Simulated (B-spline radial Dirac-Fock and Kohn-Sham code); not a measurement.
Compton profile of Fm³⁸⁺

System: Fm³⁸⁺ in the configuration [Kr] 4d10 4f14 5s2.

The run's input, task.json:

```json
{"items": [{
  "Z": 100,
  "q": 38,
  "cfg": [[1, 0, 2], [2, 0, 2], [2, 1, 6], [3, 0, 2], [3, 1, 6], [3, 2, 10], [4, 0, 2], [4, 1, 6], [4, 2, 10], [4, 3, 14], [5, 0, 2]],
  "A": 257,
  "rrms": 5.8852,
  "do": ["scatter"],
  "s": [0.0, 0.05, 0.1, 0.15, 0.2, 0.25, 0.3, 0.35, 0.4, 0.45, 0.5, 0.6, 0.7, 0.8, 0.9, 1.0, 1.1, 1.2, 1.4, 1.6, 1.8, 2.0, 2.5, 3.0, 3.5, 4.0, 5.0, 6.0],
  "pz": [0, 0.1, 0.14, 0.2, 0.29, 0.41, 0.59, 0.84, 1.2, 1.7, 2.4, 3.4, 4.9, 7.0, 9.9, 14.0, 20.0, 29.0, 41.0, 58.0, 83.0],
  "hv_scatter": [5000, 8047.8, 17479.3, 20000, 100000, 200000, 500000, 1000000]
}]}
```

Launch: `python xray_run.py task.json out`

Method: the impulse approximation on configuration-average Dirac-Fock orbitals. Computed with a radial atomic solver. pz is in atomic units of momentum; subshell profiles are per electron, for a selection of subshells; open shells are spread over both j values by their weights.

```csv
pz,J total,J 1s1/2,J 2s1/2,J 4p3/2,J 5s1/2
2.4,2.366,0.00646,0.0231,0.0664,0.0651
3.4,2.224,0.00645,0.0228,0.0614,0.0331
4.9,2.030,0.00643,0.0221,0.0475,0.0246
7,1.672,0.00640,0.0209,0.0243,0.0178
9.9,1.149,0.00633,0.0187,0.00767,0.00465
14,0.6759,0.00620,0.0150,0.00550,0.00341
20,0.3472,0.00594,0.00967,0.00281,0.000797
29,0.1553,0.00544,0.00405,0.000467,0.000356
41,0.06619,0.00464,0.00112,0.000366,0.000142
58,0.02597,0.00350,0.000548,0.000169,1.73e-05
83,0.009838,0.00216,0.000494,3.60e-05,1.07e-05
```

**Question.** What is the peak value J(0), and which subshell contributes most to it?

**Answer.** J(0) = 2.641. The 5s1/2 subshell gives the largest part, 13 %.

Mean momentum ⟨p⟩ by subshell (a.u.): 1s1/2 132, 2s1/2 46.8, 2p1/2 60.3, 2p3/2 45.7, 3s1/2 22.9, 3p1/2 27.1, 3p3/2 22.8, 3d3/2 27.3, 3d5/2 26.1, 4s1/2 12.5, 4p1/2 14.0, 4p3/2 12.3, 4d3/2 14.0, 4d5/2 13.5, 4f5/2 15.0, 4f7/2 14.8, 5s1/2 7.49.
